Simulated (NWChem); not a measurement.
Molecule: BH$_{4}$OCl; SMILES of its parts ClB.O

```xyz
7

B      0.8292    -0.4397     0.0000
H      1.4144    -0.6451    -1.0391
H      1.4144    -0.6451     1.0391
Cl    -0.1418     1.1276     0.0000
O     -0.3435    -1.6020     0.0000
H     -0.9079    -1.4319    -0.7711
H     -0.9079    -1.4319     0.7711
```
Atoms are numbered in this order, from 1.

Computed with NWChem. All runs use the structure optimised with PBE0/def2-SVP. Total energies compare along this basis series because the functional is fixed.

```
level                     basis functions  energy (Ha)  highest occupied level (eV)  orbital gap (eV)  dipole (D)
------------------------  ---------------  -----------  ---------------------------  ----------------  ----------
Hartree-Fock/pcseg-1                   66    -561.3398                       -11.07             13.89        4.69
Hartree-Fock/aug-pcseg-1              109    -561.3510                       -11.02        (withheld)  (withheld)
Hartree-Fock/pcseg-2                  150    -561.4569                       -11.00             12.80        4.50
Hartree-Fock/STO-3G                    23    -555.1631                        -8.99             20.11        5.17
Hartree-Fock/def2-SVP                  66    -561.1810                       -10.78             14.17        4.64
```

Problem. Complete the blanks.

Solution. 
- Hartree-Fock/aug-pcseg-1, orbital gap (eV): 11.44
- Hartree-Fock/aug-pcseg-1, dipole (D): 4.39
